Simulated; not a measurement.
Reactions of AlH$_{5}$OSeSi (`[OH][AlH][SiH2][SeH]`).

Isolated molecules relaxed with PBE0-D4/def2-TZVP; ΔE leaves out vibrations. CCSD(T)/CBS is the MP2 limit (def2-TZVPP, def2-QZVPP) plus CCSD(T) − MP2 in def2-TZVPP, frozen cores. This one scheme is used for every species. Functionals use def2-TZVPP. def2 core potentials past Kr. For Se, Sn outer-core shells are correlated without core-valence functions, which leaves a few kJ/mol of doubt a bond. Scalar relativity is left out up to krypton. One conformer a species, not always the lowest.

| reaction | ωB97X-V (kJ/mol) | PBE-D4 (kJ/mol) | B2PLYP (kJ/mol) |
| --- | --- | --- | --- |
| `[OH][AlH][SiH2][SeH]` + `[CH3][SnH3]` → `[SeH][SnH3]` + `C[SiH2][AlH][OH]` | -25 | -23 | -26 |
| `[OH][AlH][SiH2][SeH]` + `C#C[SiH2]N` → `N[SiH2][SiH2][SeH]` + `C#[C][AlH][OH]` | -17 | -14 | -16 |
| `[OH][AlH][SiH2][SeH]` + H₂O → `O[SiH2][SeH]` + `[OH][AlH2]` | -86 | -64 | -93 |
| `[OH][AlH][SiH2][SeH]` + `C[CH2][Sn][CH3]` → `[CH3][AlH][SiH2][SeH]` + `C[CH2][Sn][OH]` | 43 | 35 | 44 |
| `[OH][AlH][SiH2][SeH]` + `C=CO[SiH2]C` → `C[SiH2][SiH2][SeH]` + `C=C[O][AlH][OH]` | -43 | -45 | -46 |

Problem. Give the CCSD(T)/CBS values in the same order. (An estimate is asked.)

Solution. The program gave: -23, -17, -82, 47, -44 kJ/mol.

Largest T1 diagnostic: 0.016, for `C[CH2][Sn][OH]`.

Wall times of runs on species here: PBE0-D4/def2-TZVP vibrational analysis (12 runs), 0.8 s to 2.8 min each. They ran on 2 to 4 threads of various AMD EPYC, Arm Neoverse and Intel Xeon processors (where recorded), plus one NVIDIA H100 GPU for one of the runs. Some shared hosts and GPUs; development build.
